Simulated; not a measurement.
Po26+, configuration [Kr] 4d10 4f12 (the NIST ground configuration). Calculated with a radial shooting solver on a logarithmic mesh with Libxc functionals: Dirac Kohn-Sham, LB94 model potential, spin-unpolarised, spherical densities, finite nucleus; open shells fill j = l - 1/2 first; Fermi nuclear charge, rms radius 5.5628 fm.

Normalised radial functions P(r) = r R(r) (large component), r in bohr:

```
   r/bohr * 4d3/2, o 4d5/2, + 4f7/2 (the largest magnitude, 1.75, reaches the edge; | marks zero, & curves that meet)
 0.001106                             &
 0.001406                             &
 0.001802                             &
 0.002309                             &
 0.002935                             &
 0.003761                             &
 0.004819                             &
 0.006127                             &
 0.007851                             &
  0.01006                             &
  0.01279                             &*
  0.01639                             +&
    0.021                             +o*
   0.0267                             +  &
  0.03421                             +   o*
  0.04384                             |+     o*
  0.05574                             |+        o*
  0.07142                             | +           &
  0.09153                             |   +           &
   0.1164                             |       +      &
   0.1491                             |        *o  +
   0.1911                          * o|                 +
   0.2429             *o              |                      +
   0.3113   *o                        |                        +
   0.3989  &                          |                       +
   0.5071        &                    |                  +
   0.6498                 o*          |           +
   0.8327                        o*   |     +
    1.059                            &| +
    1.356                             &
```

4d3/2: eigenvalue -1190.8 eV, 1 radial node at r = 0.181 bohr, <r> = 0.396 bohr, 90 % of the charge inside 0.585 bohr. 4d5/2: eigenvalue -1163.3 eV, 1 radial node at r = 0.186 bohr, <r> = 0.406 bohr, 90 % of the charge inside 0.599 bohr. 4f7/2: eigenvalue -884.79 eV, 0 radial nodes, <r> = 0.399 bohr, 90 % of the charge inside 0.615 bohr.

The calculation behind this needed 0.1 s (wall time) on one thread (processor not recorded).
